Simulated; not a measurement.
The multiplicity was assumed; other spin states weren't computed.

# C12H30CoN8 (charge +2) with the pieces (SMILES) C1CNCN2CNCCNCN(CN1)CNCCNC2 (charge 2, multiplicity 4)

Computed with PBE0-D3(BJ)/def2-SVP // PBE-D3(BJ)/def2-SVP run with an electronic-structure code.

| Item | Value |
|---|---|
| highest occupied spin orbital | -13.06 eV |
| charge on the central atom (Mulliken) | 0.64 e |
| total energy | -2293.6703 Ha |
| cost | about 20 core-minutes (a rough figure) |

Bond lengths (Å): Co1–N4 2.189, Co1–N7 2.203, Co1–N11 2.191, Co1–N14 2.191, Co1–N17 2.188, Co1–N20 2.203, N2–C3 1.436, N2–C15 1.436, N2–C21 1.436, C3–N4 1.512, C3–H22 1.109, C3–H23 1.109, N4–C5 1.484, N4–H24 1.030, C5–C6 1.526, C5–H25 1.112, C5–H26 1.112, C6–N7 1.482, C6–H27 1.112, C6–H28 1.111, N7–C8 1.511, N7–H29 1.030, C8–N9 1.436, C8–H30 1.109, C8–H31 1.109, N9–C10 1.436, N9–C16 1.436, C10–N11 1.510, C10–H32 1.109, C10–H33 1.109, N11–C12 1.481, N11–H34 1.030, C12–C13 1.525, C12–H35 1.112, C12–H36 1.111, C13–N14 1.481, C13–H37 1.111, C13–H38 1.112, N14–C15 1.510, N14–H39 1.030, C15–H40 1.109, C15–H41 1.109, C16–N17 1.512, C16–H42 1.109, C16–H43 1.109, N17–C18 1.484, N17–H44 1.030, C18–C19 1.526, C18–H45 1.112, C18–H46 1.112, C19–N20 1.482, C19–H47 1.112, C19–H48 1.111, N20–C21 1.511, N20–H49 1.030, C21–H50 1.109, C21–H51 1.109. Bond angles (°): N4–Co1–N7 82.2, N4–Co1–N11 167.2, N4–Co1–N14 90.1, N4–Co1–N17 99.5, N4–Co1–N20 90.7, N7–Co1–N11 89.5, N7–Co1–N14 98.7, N7–Co1–N17 90.7, N7–Co1–N20 169.1, N11–Co1–N14 81.6, N11–Co1–N17 90.2, N11–Co1–N20 98.8, N14–Co1–N17 167.3, N14–Co1–N20 89.5, N17–Co1–N20 82.2, C3–N2–C15 117.4, C3–N2–C21 117.5, C15–N2–C21 117.1, N2–C3–N4 113.9, N2–C3–H22 109.0, N2–C3–H23 108.9, N4–C3–H22 108.8, N4–C3–H23 108.6, H22–C3–H23 107.3, Co1–N4–C3 110.7, Co1–N4–C5 106.2, Co1–N4–H24 108.2, C3–N4–C5 116.3, C3–N4–H24 107.9, C5–N4–H24 107.2, N4–C5–C6 109.8, N4–C5–H25 108.2, N4–C5–H26 112.4, C6–C5–H25 109.9, C6–C5–H26 110.2, H25–C5–H26 106.3, C5–C6–N7 110.1, C5–C6–H27 110.2, C5–C6–H28 109.7, N7–C6–H27 112.5, N7–C6–H28 108.1, H27–C6–H28 106.2, Co1–N7–C6 105.5, Co1–N7–C8 110.3, Co1–N7–H29 109.8, C6–N7–C8 115.9, C6–N7–H29 107.4, C8–N7–H29 107.8, N7–C8–N9 114.0, N7–C8–H30 108.8, N7–C8–H31 108.7, N9–C8–H30 109.0, N9–C8–H31 108.9, H30–C8–H31 107.3, C8–N9–C10 117.1, C8–N9–C16 117.5, C10–N9–C16 117.4, N9–C10–N11 113.7, N9–C10–H32 109.1, N9–C10–H33 108.9, N11–C10–H32 108.9, N11–C10–H33 108.7, H32–C10–H33 107.3, Co1–N11–C10 110.8, Co1–N11–C12 106.6, Co1–N11–H34 107.9, C10–N11–C12 116.2, C10–N11–H34 107.7, C12–N11–H34 107.2, N11–C12–C13 109.6, N11–C12–H35 112.5, N11–C12–H36 108.1, C13–C12–H35 110.3, C13–C12–H36 109.9, H35–C12–H36 106.3, C12–C13–N14 109.5, C12–C13–H37 109.9, C12–C13–H38 110.3, N14–C13–H37 108.1, N14–C13–H38 112.6, H37–C13–H38 106.3, Co1–N14–C13 106.7, Co1–N14–C15 110.8, Co1–N14–H39 107.8, C13–N14–C15 116.2, C13–N14–H39 107.2, C15–N14–H39 107.7, N2–C15–N14 113.7, N2–C15–H40 108.9, N2–C15–H41 109.1, N14–C15–H40 108.7, N14–C15–H41 108.9, H40–C15–H41 107.3, N9–C16–N17 113.9, N9–C16–H42 109.1, N9–C16–H43 108.9, N17–C16–H42 108.8, N17–C16–H43 108.6, H42–C16–H43 107.3, Co1–N17–C16 110.7, Co1–N17–C18 106.2, Co1–N17–H44 108.2, C16–N17–C18 116.3, C16–N17–H44 107.9, C18–N17–H44 107.2, N17–C18–C19 109.8, N17–C18–H45 112.4, N17–C18–H46 108.2, C19–C18–H45 110.2, C19–C18–H46 109.9, H45–C18–H46 106.3, C18–C19–N20 110.1, C18–C19–H47 110.2, C18–C19–H48 109.7, N20–C19–H47 112.5, N20–C19–H48 108.1, H47–C19–H48 106.2, Co1–N20–C19 105.5, Co1–N20–C21 110.3, Co1–N20–H49 109.8, C19–N20–C21 115.9, C19–N20–H49 107.4, C21–N20–H49 107.7, N2–C21–N20 114.0, N2–C21–H50 108.9, N2–C21–H51 109.0, N20–C21–H50 108.7, N20–C21–H51 108.8, H50–C21–H51 107.3.
Charge +2, spin multiplicity 4.
